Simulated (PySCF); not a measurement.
## Multinuclear NMR of C5H2F4O2

Atom-mapped SMILES (the numbers label the heavy atoms): `[O:1]=[C:2]1[O:3][C@@H:4]([C:5]([F:6])([F:7])[F:8])[CH:9]=[C:10]1[F:11]` (H(Xn): hydrogen on atom n).

PySCF 2.14 calculation with geometry: GFN2-xTB and GIAO PBE0/pcSseg-1 shieldings; one conformer, no solvent, averaged over atoms made equivalent by symmetry, fast rotation or ring inversion, non-relativistic Hamiltonian.

Q: Where does ¹⁹F resonate?

A: 
```tsv
atoms	environment	σ (ppm)	δ (ppm)
F6/F7/F8	fluorine of a CF3 group	263.5	-77.1
F11	vinylic fluorine	307.4	-131.4
```

Shieldings were converted by a linear fit to measured shifts: ¹⁹F: δ = 146.13 − 0.903σ +14.6 on sp3 carbon (rms 6.0 ppm, 223 shifts, 7.0 ppm with the 5 outliers that the fit left out vs CFCl3, solution or neat liquid). Occasional misses reach two or three times the rms, and more in compound classes unlike the fitted ones.

On a 500 MHz spectrometer ¹⁹F resonates near 470.5 MHz, so 1 ppm is 470.5 Hz.

Q: What are the ¹⁷O shifts?

A: 
```csv
atoms,environment,σ (ppm),δ (ppm)
O1,ester carbonyl oxygen,-92.9,351.3
O3,ester alkoxy oxygen,125.4,152.5
```

Shieldings were converted by a linear fit to measured shifts: ¹⁷O (scatter 10.7 ppm rms, 12.2 ppm with the 3 outliers that the fit left out vs liquid water, solution or neat liquid). Occasional misses reach two or three times the rms, and more in compound classes unlike the fitted ones.

On a 600 MHz spectrometer ¹⁷O resonates near 81.3 MHz, so 1 ppm is 81.3 Hz.

Timing: the PBE0/pcSseg-1 NMR shielding run behind this (13 atoms in its input) needed 37 s of wall time on one thread of Arm Neoverse V1, with a peak memory of 0.85 GiB. The host was shared, so the time is rough.
